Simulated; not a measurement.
Ionisation ladder of curium, from Cm XLV to Cm LXVI. Each ion is in the ground configuration listed by NIST, and IE = E(next ion) - E(this ion). All-electron calculation, scalar-relativistic Kohn-Sham, r2SCAN, spin-polarised, spherical densities, finite nucleus; open shells are filled with parallel spins first (spin-orbit coupling, left out, can overturn this in heavy ions); meta-GGA in the generalised Kohn-Sham scheme; Fermi nuclear charge, rms radius 5.8153 fm. Program: a radial shooting solver on a logarithmic mesh with Libxc functionals.

species	configuration	IE, Delta-SCF (eV)	-e(HOMO) (eV)	HOMO	IE, NIST (eV)	kind	error (eV)
Cm XLV	[Kr] 4d10 4f6	2189.1	2152.1	4f up	2160	theory	+29.1
Cm XLVI	[Kr] 4d10 4f5	2265.6	2228.1	4f up	2240	theory	+25.6
Cm XLVII	[Kr] 4d10 4f4	2342.8	2305.0	4f up	2320	theory	+22.8
Cm XLVIII	[Kr] 4d10 4f3	2420.9	2382.7	4f up	2410	theory	+10.9
Cm XLIX	[Kr] 4d10 4f2	2499.8	2461.3	4f up	2490	theory	+9.8
Cm L	[Kr] 4d10 4f1	2579.5	2540.6	4f up	2580	theory	-0.5
Cm LI	[Kr] 4d10	3010.5	2976.1	4d	2976	theory	+34.5
Cm LII	[Kr] 4d9	3084.5	3050.0	4d down	3050	theory	+34.5
Cm LIII	[Kr] 4d8	3158.7	3124.1	4d down	3125	theory	+33.7
Cm LIV	[Kr] 4d7	3232.9	3198.3	4d down	3207	theory	+25.9
Cm LV	[Kr] 4d6	3307.3	3272.6	4d down	3284	theory	+23.3
Cm LVI	[Kr] 4d5	3409.3	3373.3	4d up	3360	theory	+49.3
Cm LVII	[Kr] 4d4	3486.4	3450.3	4d up	3515	theory	-28.6
Cm LVIII	[Kr] 4d3	3563.7	3527.5	4d up	3593	theory	-29.3
Cm LIX	[Kr] 4d2	3641.1	3604.9	4d up	3679	theory	-37.9
Cm LX	[Kr] 4d1	3718.6	3682.3	4d up	3758	theory	-39.4
Cm LXI	[Kr]	4186.0	4151.2	4p	4078	theory	+108.0
Cm LXII	[Ar] 3d10 4s2 4p5	4261.3	4227.3	4p down	4156	theory	+105.3
Cm LXIII	[Ar] 3d10 4s2 4p4	4334.4	4301.6	4p down	4239	theory	+95.4
Cm LXIV	[Ar] 3d10 4s2 4p3	4438.8	4403.2	4p up	4317	theory	+121.8
Cm LXV	[Ar] 3d10 4s2 4p2	4515.6	4480.7	4p up	4791	theory	-275.4
Cm LXVI	[Ar] 3d10 4s2 4p1	4589.9	4556.4	4p up	4880	theory	-290.1

Reference values: NIST Atomic Spectra Database (exp. = measured, semi-emp. = semi-empirical, theory = theoretical value adopted there). The ionisation energy per charge of the ion left behind rises most, in proportion, at Cm LI ([Kr] 4d10), from 51.589 to 59.030 eV. Open shells are spherical and high-spin; term and fine-structure splittings are not resolved. Spin-orbit splitting is averaged out at the scalar-relativistic level.

Run times: 23 timed runs behind this took 0.14 to 0.19 s of wall time each (median 0.17 s), on one thread (processor not recorded).
